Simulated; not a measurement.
Task: Species: the nobelium ion No3+. Configuration: [Rn] 5f13. All-electron calculation, Dirac Kohn-Sham, PBE, spin-unpolarised, spherical densities, finite nucleus; open shells fill j = l - 1/2 first; Fermi nuclear charge, rms radius 5.9 fm (estimated from 0.836 A^(1/3) + 0.57 fm). Program: a radial shooting solver on a logarithmic mesh with Libxc functionals. Some entries of the table are withheld. Estimate them.

orbital,occ.,eigenvalue (eV),<r> (bohr),r(max) (bohr)
1s1/2,2,-149498.9,0.01162,0.006636
2s1/2,2,-29106.81,0.04784,0.04114
2p1/2,2,(1),0.03804,0.02831
2p3/2,4,(2),0.04974,0.03864
3s1/2,2,-7599.987,0.1253,0.1170
3p1/2,2,-7182.499,0.1169,0.1074
3p3/2,4,-5648.295,0.1377,0.1276
3d3/2,4,-4992.219,0.1180,0.09730
3d5/2,6,-4702.188,0.1240,0.1025
4s1/2,2,-2066.888,0.2700,0.2592
4p1/2,2,-1870.299,0.2666,0.2540
4p3/2,4,-1450.128,0.3060,0.2920
4d3/2,4,-1140.566,0.2991,0.2784
4d5/2,6,-1066.867,0.3103,0.2888
4f5/2,6,-658.9586,0.2921,0.2400
4f7/2,8,-638.2431,0.2974,0.2445
5s1/2,2,-500.9355,0.5463,0.5250
5p1/2,2,-418.4444,0.5611,(3)
5p3/2,4,-307.7704,0.6434,(4)
5d3/2,4,-187.1353,0.6997,0.6420
5d5/2,6,-170.8625,0.7275,0.6651
6s1/2,2,-93.4259,1.196,1.095
6p1/2,2,-68.2726,1.321,1.180
6p3/2,4,-50.6166,1.579,1.395
5f5/2,6,-37.6617,0.9939,0.7738
5f7/2,7,-35.1985,1.026,0.7904

Result: 
(1) 2p1/2 eigenvalue (eV): -28220.81
(2) 2p3/2 eigenvalue (eV): -21734.83
(3) 5p1/2 r(max) (bohr): 0.5343
(4) 5p3/2 r(max) (bohr): 0.6093

Cost: the calculation behind this needed 0.18 s on one thread (processor not recorded).
